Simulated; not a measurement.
`O[SiH2]C(F)[TeH]` + `[CH3][In]([NH2])[NH2]` → `[CH3][In]([NH2])[TeH]` + `NC(F)[SiH2]O`  (redistribution)

Calculated with an electronic-structure code (gas phase, PBE0-D4/def2-TZVP geometries, no zero-point term in ΔE). CBS: MP2 limit from def2 TZ/QZ plus the TZ coupled-cluster correction, frozen cores. Functionals use def2-TZVPP. B3LYP here is the variant with VWN-RPA as its local correlation; programs differ in this. Elements past krypton have def2 core potentials. For In, Te outer-core shells are correlated without core-valence functions, which leaves a few kJ/mol of doubt a bond. One conformer a species, not always the lowest.

```csv
level,ΔE (kJ/mol)
r2SCAN-D4,-121.7
B3LYP,-124.8
CCSD(T)/def2-TZVPP,-113.0
CCSD/CBS(def2),-115.2
```

Question: What does CCSD(T)/CBS give? (Estimate.)

Answer: the program gave: -110.6 kJ/mol. The listed levels differ from it by -11.1, -14.2, -2.4, -4.6 kJ/mol.

Largest T1 diagnostic among the species: 0.013.

In def2-TZVPP, CCSD(T) changes the Hartree–Fock value by +33.9 kJ/mol (the triples alone add +4.6 kJ/mol) and MP2 changes it by +32.8 kJ/mol. From PBE to PBE0 (25 % exact exchange), in def2-TZVPP and without D4, ΔE moves by −9.0 kJ/mol. The D4 term adds +4.9 kJ/mol with B3LYP and +2.3 kJ/mol with PBE0; it sums over pairs of atoms, weighted by their polarisabilities, and B3LYP, whose exchange is more repulsive, gets the larger term.

CCSD(T)/CBS has its own doubt, a few kJ/mol and more with outer-core shells, so smaller differences from it don't rank the levels.

Wall-clock times of runs on species here (10 to 11 atoms): PBE0-D4/def2-TZVPP single point (4 runs), 2 to 9 s each on 2 to 4 threads; PBE0-D4/def2-TZVP vibrational analysis (2 runs), 2.3 to 3.9 min each on 2 to 4 threads, plus one NVIDIA H100 GPU for one of the runs. They ran on various AMD EPYC and Arm Neoverse processors (where recorded). Some hosts and some GPUs were shared with other jobs. The program was a development build.
